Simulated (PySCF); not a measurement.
## Structure from NMR data

An unknown has the formula C₄H₇FO₃Si. Its calculated NMR data are:

$^{1}$H NMR (500 MHz, computed): δ 12.28 (m, 1H), 6.74 (br s, 1H), 5.44 (m, 1H), 4.59 (m, 1H), 1.71 (m, 3H).

$^{13}$C{$^{1}$H} NMR (computed): δ 239.8 (CH), 180.5 (C), 90.1 (CH), 22.0 (CH3).

Theory: shielding tensors at PBE0/pcSseg-1 (GIAO), geometry: GFN2-xTB, in PySCF 2.14.0 with density-fitted response routines (gas phase, relativity neglected, rapidly exchanging positions averaged, one conformer).

Shifts are taken against calculated references (same method and geometry level): TMS for $^{1}$H and $^{13}$C.

Task: Which of these isomers gave the spectra?
A. C[C@@H](F)[Si@H](C=O)C(=O)O
B. O=C[C@@H]1O[C@H](F)OC[SiH2]1
C. C[C@@H](F)[Si@H](C=O)OC=O
D. CO[C@H]1OC=C(F)[SiH2]O1

Result: A. 

- The formula gives 2 degrees of unsaturation (no ring in the answer).
- 4 carbon signals for 4 carbons: no two carbons are equivalent.
- Carbon types of the structure: 1 × C, 2 × CH, 1 × CH3, leaving 2 H on heteroatoms.
- δC 239.8, 180.5: carbonyl carbon.
- δC 90.1: sp3 CH bonded to F and Si; deshielded by the electronegative neighbour.
- δC 22.0: methyl carbon; saturated and bonded to C and H only.
- δH 12.28: hydrogen on a carbonyl carbon.
- δH 5.44: hydrogen on an sp3 CH bonded to F and Si; its carbon carries F, an electronegative neighbour.

The others: CO[C@H]1OC=C(F)[SiH2]O1 would give 5 signals for carbon-bound and other non-exchanging H, not 4; C[C@@H](F)[Si@H](C=O)OC=O would give 5 signals for carbon-bound and other non-exchanging H, not 4; O=C[C@@H]1O[C@H](F)OC[SiH2]1 would give 7 signals for carbon-bound and other non-exchanging H, not 4.

OH/NH shifts are gas-phase values; hydrogen bonding in solution moves them, usually downfield. Splittings by $^{19}$F in the carbon and heteronuclear signals aren't shown, as no couplings were computed. Shifts are as computed. Against solution values, carbons near 30 ppm lie about +3 ppm off and those near 130 ppm about +5 ppm. Of 1309 compounds with measured shifts, 239 miss one by over three times the rms of a fit or turn the order of signals round; such compounds aren't used in these exercises. Hydrogen bonding in solution deshields acid and N–H amide carbonyl carbons by as much as 10 ppm beyond these values. No couplings were computed; multiplicities are counted from neighbouring protons, with m where these are inequivalent, close in shift, in a saturated or five-membered ring or joined by F or P, and br s for small geminal =CH2 splittings.

Cost: 4 timed runs behind this (PBE0/pcSseg-1 NMR shielding; inputs of 16 atoms) took 34 to 63 s of wall time each, on one thread of Arm Neoverse N1 or Arm Neoverse V2. The hosts were shared, so the times are rough.
